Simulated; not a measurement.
`C=C[SiH2][Si](O)(O)F` + HCl → `O[Si](O)(F)Cl` + `C=C[SiH3]`  (cleavage of the Si–Si bond)

Isolated molecules relaxed with PBE0-D4/def2-TZVP; ΔE leaves out vibrations. CCSD(T)/CBS adds triple-zeta CCSD(T) − MP2 to the extrapolated MP2 energy (def2 sets, frozen cores). This one scheme is used for every species. Each species was taken in one conformer, which may not be the lowest.

| level | ΔE (kJ/mol) |
| --- | --- |
| MP2/def2-TZVPP | -118.0 |
| HF/def2-QZVPP | -136.7 |

Q: What does CCSD(T)/CBS give? (An estimate is asked.)

A: the program gave: -110.9 kJ/mol. The listed levels differ from it by -7.1, -25.8 kJ/mol.

Largest T1 diagnostic among the species: 0.013.

In def2-TZVPP, CCSD(T) changes the Hartree–Fock value by +26.3 kJ/mol (the triples alone add +3.2 kJ/mol) and MP2 changes it by +17.7 kJ/mol. The D4 term adds +8.1 kJ/mol with B3LYP and +5.3 kJ/mol with PBE0; it sums over pairs of atoms, weighted by their polarisabilities, and B3LYP, whose exchange is more repulsive, gets the larger term.

B3LYP here is the variant with VWN-RPA as its local correlation; programs differ in this.

CCSD(T)/CBS has its own doubt, a few kJ/mol and more with outer-core shells, so smaller differences from it don't rank the levels.

Wall-clock times of runs on species here (2 to 14 atoms): PBE0-D4/def2-TZVPP single point (4 runs), 0.2 to 5.5 s each on 2 threads, plus one NVIDIA H100 GPU for one of the runs; PBE0-D4/def2-TZVP vibrational analysis (2 runs), 1.5 to 65 s each on 2 threads. The processor was AMD EPYC 7R13 (where recorded). Some hosts and some GPUs were shared, and the program was a development build.
